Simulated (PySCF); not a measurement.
How methods differ on the fine-structure interval of Mt¹⁰⁴⁺

Mt¹⁰⁴⁺ [He] 2s2 2p1 [2p1/2^1, M_J = 1/2] → Mt¹⁰⁴⁺ [He] 2s2 2p1 [2p3/2^1, M_J = 3/2], as a difference of total energies. Calculation: PySCF 2.14, in an uncontracted even-tempered set (15 s from 120 bohr⁻², ratio 2.4; 14 p from 160 bohr⁻², ratio 2.4; 5 d from 510 bohr⁻², ratio 2.6; 4 f from 770 bohr⁻², ratio 2.6); the two-component X2C-1e Hamiltonian. Correlated levels: nothing frozen; the 22 highest virtual spinors dropped. "Screened" scales the spin-orbit matrix elements by Boettger's factors to mimic the two-electron term; Breit and QED terms are absent.

```json
{"method": "GHF (screened spin-orbit)", "fine-structure interval (cm⁻¹)": "79523000"}
{"method": "GMP2 (screened spin-orbit)", "fine-structure interval (cm⁻¹)": "79490000"}
{"method": "GHF (bare spin-orbit)", "fine-structure interval (cm⁻¹)": "81624000"}
```
